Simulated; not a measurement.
The gradient vanishes at this geometry of CH7NSi (drawn as NC[SiH3]) (point group C1).

```xyz
10

N      1.3885     0.3348     0.5388
C      0.4738    -0.4201    -0.3317
Si    -1.3254     0.0150     0.0812
H      2.3611     0.0848     0.3478
H      1.3044     1.3370     0.3592
H      0.6413    -0.2911    -1.4215
H      0.6010    -1.4962    -0.1267
H     -1.6799    -0.4163     1.4672
H     -2.2494    -0.6468    -0.8945
H     -1.5152     1.4988    -0.0200
```
Charge 0, spin multiplicity 1.

**Question.** A frequency calculation with PBE/def2-TZVP, restricted as run follows. What does it show?

**Answer.** Minimum. Vibrational wavenumbers (cm⁻¹): 152, 223, 248, 502, 572, 688 (the lowest ones).
